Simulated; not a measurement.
Abridged output of a molecular run:

```
Functional definition: HF
2339 factors; integrals over basis functions are off by at most 1.5e-3 eV
mean field evaluation 1: about -19003.4423 eV, gradient 7.8e1 eV
mean field evaluation 2: about -19003.8759 eV, gradient 7.8e1 eV
mean field evaluation 4: about -19015.2524 eV, gradient 9.2e0 eV
mean field evaluation 8: about -19015.4863 eV, gradient 8.0e-1 eV
mean field evaluation 16: about -19015.4883 eV, gradient 2.6e-6 eV
mean field -19015.48828862 eV, -698.8063054458 hartree, gradient 2.6e-6 eV, S^2 0.000000; 0 other end points of the search recorded, 0 dependent functions left out
10 core orbitals not correlated: weight in the atoms' cores, before any rotation towards them, 1.000 or more for the frozen orbitals, at most 0.000 for the correlated occupied ones
reference -19015.48828862 eV, -698.8063054458 hartree; 40, 40 occupied and 187, 187 virtual orbitals, 2339 factors
second order -56.89629378 eV of doubles, -0.00000000 eV of singles
cycle   1  -55.16368452 eV  change     1.7e0 eV  update   3.0e-1
cycle   2  -57.11350302 eV  change    -1.9e0 eV  update   1.6e-1
cycle   3  -57.71556128 eV  change   -6.0e-1 eV  update   5.2e-2
cycle   4  -57.73375985 eV  change   -1.8e-2 eV  update   1.7e-2
cycle   5  -57.70705091 eV  change    2.7e-2 eV  update   6.2e-3
cycle   6  -57.70472610 eV  change    2.3e-3 eV  update   2.4e-3
cycle   7  -57.70552262 eV  change   -8.0e-4 eV  update   1.1e-3
cycle   8  -57.70450686 eV  change    1.0e-3 eV  update   4.3e-4
cycle   9  -57.70432512 eV  change    1.8e-4 eV  update   2.1e-4
cycle  10  -57.70480485 eV  change   -4.8e-4 eV  update   9.9e-5
cycle  11  -57.70462459 eV  change    1.8e-4 eV  update   5.2e-5
cycle  12  -57.70455251 eV  change    7.2e-5 eV  update   2.3e-5
perturbative correction -2.06525489 eV, -0.0758967175 hartree
Total energy: -19075.25809602 eV, -701.0028053544 hartree
```

Its atoms:

Cartesian coordinates in Å:
```
C -1.3708 2.5899 -0.9399
O -1.0289 1.2590 -1.1653
W -0.2235 -0.1685 -0.2953
O 0.2693 -1.1822 -1.8518
F 0.5603 -1.4953 0.8552
O 1.5415 0.5284 -0.3675
C 2.7984 -0.0587 -0.4427
O -0.5267 0.7752 1.3177
C 0.1856 0.8813 2.5105
O -1.7283 -1.2625 -0.2855
C -1.9194 -2.6427 -0.3683
H -1.4085 2.7810 0.1381
H -2.3474 2.7962 -1.3848
H -0.6238 3.2455 -1.3975
H 1.1482 -1.1370 -2.2315
H 2.8639 -0.9176 0.2337
H 3.5597 0.6770 -0.1697
H 3.0185 -0.3989 -1.4652
H 0.3813 -0.1117 2.9271
H -0.3906 1.4708 3.2283
H 1.1459 1.3791 2.3295
H -2.9885 -2.8579 -0.3084
H -1.5212 -3.0094 -1.3197
H -1.3952 -3.1410 0.4530
```

**Question.** Which basis set was used?
A. cc-pV(T+d)Z
B. def2-SVP
C. cc-pV(Q+d)Z
D. def2-TZVPPD

**Answer.** B. It gives 237 functions.

**Question.** Write the keys of the input that set method, charge and spin (a neutral closed shell needs none for the last two).

**Answer.** 
```yaml
correlation: {method: ccsd_t}
```

Wall-clock times of runs on this molecule (24 atoms): CCSD(T)/def2-SVP single point, 8 s; CCSD(T)/def2-TZVPP single point, 12 min. They ran on one NVIDIA H100 GPU, with 4 threads (processor not recorded). Some GPUs were shared with other jobs. The program was a development build.
